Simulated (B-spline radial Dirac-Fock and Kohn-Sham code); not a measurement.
Magnetic form factor of the 3d shell of Ds⁸⁶⁺

System: Ds⁸⁶⁺, configuration [Ar] 3d6 (predicted ground configuration).

Calculated with a radial finite-basis atomic code, using configuration-average Dirac-Fock orbitals. ⟨j_K⟩ is the integral of the 3d radial density with the spherical Bessel function j_K(4πsr), s = sin θ/λ.

```csv
s (Å⁻¹),⟨j0⟩,⟨j2⟩,⟨j4⟩
0,1.0000,0.0000,0.0000
0.03,0.9999,0.0000,0.0000
0.04,0.9999,0.0001,0.0000
0.05,0.9998,0.0001,0.0000
0.07,0.9995,0.0002,0.0000
0.08,0.9994,0.0002,0.0000
0.1,0.9991,0.0004,0.0000
0.12,0.9987,0.0005,0.0000
0.15,0.9979,0.0008,0.0000
0.19,0.9966,0.0013,0.0000
0.23,0.9951,0.0020,0.0000
0.29,0.9922,0.0031,0.0000
0.36,0.9879,0.0048,0.0000
0.44,0.9820,0.0072,0.0000
0.54,0.9730,0.0107,0.0000
0.67,0.9588,0.0163,0.0001
0.83,0.9375,0.0247,0.0003
1.02,0.9071,0.0364,0.0006
1.27,0.8598,0.0543,0.0013
1.56,0.7961,0.0776,0.0029
```

Radial moments of the shell: ⟨r²⟩ = 0.01272, ⟨r⁴⟩ = 0.0002716, ⟨r⁶⟩ = 8.749e-06 in powers of bohr.
